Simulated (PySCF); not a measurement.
Isomers of C2H4N2. All species are isolated molecules in the gas phase. One relaxed conformer stands for each flexible species; it need not be the lowest. Strings in code marks are SMILES.

The numbers are results of PySCF with r2SCAN-D4/def2-TZVP, not measurements. Delta-SCF ions had no search for a lower state. Excitations are Tamm–Dancoff values on a coarser integration grid. The basis has no diffuse functions, so Rydberg states are missing or too high.

```csv
species,S1 oscillator strength,S1–T1 gap (TDA) (eV),vertical ionisation energy (Delta-SCF) (eV),HOMO (eV)
`C(/N=C)=N\[H]` (C–N–C–N torsion 52°),…,0.86,9.86,-6.66
`CN=C=N`,0.001,1.15,9.85,-6.61
`CNC#N`,0.002,0.50,9.76,-6.44
`N=C=CN`,0.003,…,7.98,-4.81
`[H]/N=C/C=N/[H]` (N–C–C–N torsion 180°),0.003,0.74,…,-6.78
`C(N)#CN`,0.002,…,…,…
```

Q: Fill in the missing entries.

A: 
- `C(/N=C)=N\[H]` (C–N–C–N torsion 52°), S1 oscillator strength: 0.010
- `N=C=CN`, S1–T1 gap (TDA) (eV): 0.60
- `[H]/N=C/C=N/[H]` (N–C–C–N torsion 180°), vertical ionisation energy (Delta-SCF) (eV): 9.98
- `C(N)#CN`, S1–T1 gap (TDA) (eV): 0.42
- `C(N)#CN`, vertical ionisation energy (Delta-SCF) (eV): 8.17
- `C(N)#CN`, HOMO (eV): -4.95
